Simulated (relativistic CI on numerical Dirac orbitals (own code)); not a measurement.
# Forbidden lines of Bh48+

These numbers are calculated, not measured: Dirac-Coulomb-Breit CI, orbitals from a KLI potential per configuration, model QED (radiative potential, 1s self-energy scaled to tabulated hydrogen-like ionisation energies), unscaled Slater integrals (own radial code, finite nucleus).

Configuration list (outside the closed core [Ar] 3d10): 4s2.4p6.4d10.4f13, 4s2.4p6.4d9.4f14, 4s2.4p6.4d10.4f12.5s, 4s2.4p6.4d10.4f11.5s2, 4s2.4p6.4d10.4f12.5p, 4s2.4p5.4d10.4f14, 4s2.4p6.4d10.4f11.5s.5p, 4s2.4p6.4d9.4f13.5s, 4s2.4p6.4d10.4f12.5d, 4s2.4p6.4d9.4f12.5s2, 4s2.4p6.4d10.4f11.5p2, 4s.4p6.4d10.4f14, 4s2.4p6.4d8.4f14.5s, 4s2.4p6.4d10.4f12.5f, 4s2.4p6.4d9.4f13.5p, 4s2.4p6.4d8.4f14.5p. Levels of other configurations are missing.

| λ vac (nm) | Lower | Upper | Type | A (s⁻¹) | gf | Branching (%) |
| --- | --- | --- | --- | --- | --- | --- |
| 30.413 | 4s2.4p6.4d10.4f12.5s 4H_13/2 [3] | 4s2.4p6.4d10.4f12.5s 2I_13/2 [18] | M1 | 6.93e+04 | 1.35e-05 | n/a |
| 31.919 | 4s2.4p6.4d10.4f12.5s 2H_11/2 [4] | 4s2.4p6.4d10.4f12.5s 2I_11/2 [19] | M1 | 6.48e+04 | 1.19e-05 | n/a |
| 31.932 | 4s2.4p6.4d10.4f12.5s 4P_3/2 [20] | 4s2.4p6.4d10.4f12.5s 2S_1/2 [26] | M1 | 4.28e+05 | 1.31e-05 | n/a |
| 36.962 | 4s2.4p6.4d10.4f12.5s 4F_5/2 [14] | 4s2.4p6.4d10.4f12.5s 2D_3/2 [24] | M1 | 3.13e+05 | 2.56e-05 | 9.3 |
| 37.428 | 4s2.4p6.4d10.4f12.5s 2D_5/2 [7] | 4s2.4p6.4d10.4f12.5s 4P_3/2 [20] | M1 | 1.27e+05 | 1.07e-05 | n/a |
| 39.598 | 4s2.4p6.4d10.4f12.5s 4H_11/2 [10] | 4s2.4p6.4d10.4f12.5s 2H_9/2 [23] | M1 | 3.40e+05 | 7.99e-05 | 49.7 |
| 40.063 | 4s2.4p6.4d10.4f11.5s2 4I°_13/2 [104] | 4s2.4p6.4d10.4f11.5s2 4I°_11/2 [121] | M1 | 5.43e+05 | 1.57e-04 | 6.7 |
| 40.340 | 4s2.4p6.4d10.4f12.5s 4F_9/2 [5] | 4s2.4p6.4d10.4f12.5s 2F_7/2 [15] | M1 | 1.49e+05 | 2.90e-05 | 5.9 |
| 41.400 | 4s2.4p6.4d10.4f12.5s 4H_9/2 [11] | 4s2.4p6.4d10.4f12.5s 4H_7/2 [22] | M1 | 3.16e+05 | 6.50e-05 | 36.9 |
| 41.856 | 4s2.4p6.4d10.4f12.5s 4F_9/2 [5] | 4s2.4p6.4d10.4f12.5s 2G_9/2 [13] | M1 | 1.18e+05 | 3.11e-05 | 30.1 |
| 42.417 | 4s2.4p6.4d10.4f13 2F°_7/2 [1] | 4s2.4p6.4d10.4f13 2F°_5/2 [2] | M1 | 2.00e+05 | 3.24e-05 | 100.0 |
| 42.430 | 4s2.4p6.4d10.4f12.5s 4H_13/2 [3] | 4s2.4p6.4d10.4f12.5s 4H_11/2 [10] | M1 | 2.94e+05 | 9.52e-05 | 95.4 |
| 42.705 | 4s2.4p6.4d10.4f12.5s 2F_7/2 [6] | 4s2.4p6.4d10.4f12.5s 4F_5/2 [14] | M1 | 2.02e+05 | 3.31e-05 | n/a |
| 42.788 | 4s2.4p6.4d10.4f12.5s 4F_9/2 [5] | 4s2.4p6.4d10.4f12.5s 4F_7/2 [12] | M1 | 6.32e+04 | 1.39e-05 | 8.7 |
| 43.155 | 4s2.4p6.4d10.4f12.5s 2D_3/2 [8] | 4s2.4p6.4d10.4f12.5s 4F_3/2 [17] | M1 | 1.63e+05 | 1.82e-05 | n/a |
| 43.205 | 4s2.4p6.4d10.4f12.5s 2D_5/2 [7] | 4s2.4p6.4d10.4f12.5s 4P_5/2 [16] | M1 | 1.60e+05 | 2.69e-05 | 19.0 |
| 43.412 | 4s2.4p6.4d10.4f12.5s 2G_9/2 [13] | 4s2.4p6.4d10.4f12.5s 2H_9/2 [23] | M1 | 8.38e+04 | 2.37e-05 | 12.3 |
| 44.525 | 4s2.4p6.4d10.4f11.5s2 4I°_15/2 [95] | 4s2.4p6.4d10.4f11.5s2 4I°_13/2 [104] | M1 | 3.49e+05 | 1.45e-04 | 15.6 |
| 44.863 | 4s2.4p6.4d10.4f12.5s 2F_7/2 [6] | 4s2.4p6.4d10.4f12.5s 4F_7/2 [12] | M1 | 9.35e+04 | 2.26e-05 | 12.9 |
| 45.671 | 4s2.4p6.4d10.4f12.5s 2H_11/2 [4] | 4s2.4p6.4d10.4f12.5s 4H_9/2 [11] | M1 | 2.55e+05 | 7.98e-05 | 89.7 |

Terms are leading LS components. Brackets give the number of a level in order of energy, since labels repeat. The list gives strong lines, with weight on those to low levels, among the lowest 200 of 1770 levels, so that lines to higher ones, which can be the strongest, are missing. Levels whose partners in the same complex of configurations lie outside the list can be far off, and so can their lines. Rates are taken at the computed energies, electric ones in the length gauge.

At this charge energies of transitions that change n are usually good to better than 1 %, and those within a shell (Δn = 0) to a few per cent.

LS names give the leading component of a level, which can be under half, so a name can repeat, a term be missing and a line seem to break the LS rules.

The calculation behind this took 1.7 s of wall time on one thread (processor not recorded).
